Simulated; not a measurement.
Results of a calculation; reference values are marked as such.
Ra53+, 35 electrons, occupied as [Ar] 3d10 4s2 4p5. Level of theory: scalar-relativistic Kohn-Sham, PBE, spin-unpolarised, spherical densities, point nucleus (a radial shooting solver on a logarithmic mesh with Libxc functionals).

Normalised radial functions P(r) = r R(r), r in bohr:

r              2s      2p      3d
0.001071   1.0872  0.0374  0.0001
0.00156    1.3762  0.0686  0.0003
0.002272   1.6985  0.1255  0.0008
0.003336   2.0220  0.2311  0.0021
0.004858   2.2509  0.4148  0.0057
0.007075   2.2505  0.7285  0.0153
0.01039    1.8038  1.2479  0.0411
0.01513    0.7267  1.9963  0.1048
0.02204   -1.0019  2.9308  0.2538
0.03209   -2.9476  3.7883  0.5691
0.04712   -4.1556  4.0614  1.1545
0.06862   -3.7050  3.3096  1.9580
0.09995   -2.0286  1.8307  2.6413
0.1467    -0.5698  0.5642  2.5758
0.2137    -0.0677  0.0798  1.5947
0.3113    -0.0023  0.0036  0.5223
0.4533    0.0000  0.0000  0.0682
0.6656    0.0000  0.0000  0.0021
0.9694    0.0000  0.0000  0.0000
1.412     0.0000  0.0000  0.0000

2s: eigenvalue -22043 eV, 1 radial node at r = 0.0180 bohr, <r> = 0.0611 bohr, 90 % of the charge inside 0.0952 bohr. 2p: eigenvalue -19021.6 eV, 0 radial nodes, <r> = 0.0563 bohr, 90 % of the charge inside 0.0920 bohr. 3d: eigenvalue -5899.6 eV, 0 radial nodes, <r> = 0.143 bohr, 90 % of the charge inside 0.220 bohr.

Timing: the run behind this took 0.11 s (wall time) on one thread (processor not recorded).
